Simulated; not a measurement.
`CCCCCCCCCCCCCCB(O)O` with charge -1. Charge -1, multiplicity 2. Geometry r2SCAN-D4/def2-SVP, that of the neutral singlet; atoms count from 1.

Cartesian coordinates in Å:
```
C -0.175 -7.119 3.496
C -0.124 -6.403 2.152
C -0.145 -4.881 2.277
C -0.087 -4.163 0.930
C -0.209 -2.640 1.005
C 0.941 -1.948 1.738
C 0.820 -0.425 1.811
C 0.893 0.291 0.463
C 0.855 1.812 0.586
C 0.931 2.537 -0.756
C 0.865 4.057 -0.626
C 1.058 4.814 -1.942
C 0.061 4.463 -3.051
C -1.411 4.682 -2.691
B -2.451 4.387 -3.858
O -2.075 3.903 -5.077
O -3.793 4.595 -3.702
H -1.089 -6.857 4.053
H 0.685 -6.841 4.128
H -0.160 -8.214 3.377
H -0.976 -6.727 1.524
H 0.785 -6.708 1.600
H -1.061 -4.571 2.817
H 0.702 -4.565 2.914
H 0.857 -4.429 0.417
H -0.897 -4.555 0.287
H -0.280 -2.244 -0.023
H -1.164 -2.373 1.498
H 1.010 -2.343 2.767
H 1.897 -2.217 1.247
H 1.623 -0.032 2.462
H -0.129 -0.158 2.313
H 1.821 -0.011 -0.061
H 0.061 -0.035 -0.187
H -0.072 2.113 1.111
H 1.687 2.150 1.233
H 0.110 2.176 -1.403
H 1.867 2.252 -1.274
H -0.100 4.341 -0.166
H 1.640 4.391 0.088
H 0.998 5.900 -1.742
H 2.083 4.631 -2.315
H 0.211 3.409 -3.354
H 0.312 5.070 -3.942
H -1.558 5.721 -2.335
H -1.688 4.049 -1.825
H -1.122 3.775 -5.137
H -4.008 4.938 -2.828
```

Single mean-field runs in def2-TZVP are fitted with def2-universal-jkfit. The highest occupied level of the charge -1 doublet lies above zero (up to 2.62 eV). By energy differences it is unbound by 1.62 eV (vertical, against the charge 0 singlet, at PBE0-D4/def2-TZVP) and held by the finite basis.

Q: Estimate the Mulliken populations of the heavy atoms from the PBE0/def2-TZVP orbitals of the program.

A: 
```json
{"atom": "C1", "charge (e)": "-0.21", "spin (α − β)": "-0.14"}
{"atom": "C2", "charge (e)": "-0.09", "spin (α − β)": "-0.06"}
{"atom": "C3", "charge (e)": "-0.18", "spin (α − β)": "-0.07"}
{"atom": "C4", "charge (e)": "-0.12", "spin (α − β)": "-0.02"}
{"atom": "C5", "charge (e)": "-0.18", "spin (α − β)": "-0.02"}
{"atom": "C6", "charge (e)": "-0.16", "spin (α − β)": "-0.02"}
{"atom": "C7", "charge (e)": "-0.13", "spin (α − β)": "0.00"}
{"atom": "C8", "charge (e)": "-0.16", "spin (α − β)": "-0.07"}
{"atom": "C9", "charge (e)": "-0.14", "spin (α − β)": "-0.03"}
{"atom": "C10", "charge (e)": "-0.06", "spin (α − β)": "-0.17"}
{"atom": "C11", "charge (e)": "-0.16", "spin (α − β)": "-0.02"}
{"atom": "C12", "charge (e)": "-0.06", "spin (α − β)": "-0.06"}
{"atom": "C13", "charge (e)": "-0.15", "spin (α − β)": "-0.09"}
{"atom": "C14", "charge (e)": "0.25", "spin (α − β)": "-0.59"}
{"atom": "B15", "charge (e)": "-0.29", "spin (α − β)": "0.64"}
{"atom": "O16", "charge (e)": "-0.39", "spin (α − β)": "-0.05"}
{"atom": "O17", "charge (e)": "-0.38", "spin (α − β)": "-0.06"}
```
Mulliken values depend strongly on the basis.

Q: Where does the spin sit?

A: Summed by element: C -1.35, B 0.64, O -0.11, H 1.83, of 1 unpaired in all. Largest on single atoms: B15 0.64, C14 -0.59, H46 0.24.

Q: And the Mayer bond orders between heavy atoms (over 0.3)?

A: C1–C2 1.03 (1.52 Å); C2–C3 1.03 (1.53 Å); C3–C4 1.02 (1.53 Å); C4–C5 1.01 (1.53 Å); C5–C6 1.02 (1.53 Å); C6–C7 1.01 (1.53 Å); C7–C8 1.02 (1.53 Å); C8–C9 1.05 (1.53 Å); C9–C10 1.05 (1.53 Å); C10–C11 1.04 (1.53 Å); C11–C12 1.01 (1.53 Å); C12–C13 1.02 (1.53 Å); C13–C14 1.10 (1.53 Å); B15–O16 1.21 (1.36 Å); B15–O17 1.21 (1.37 Å).
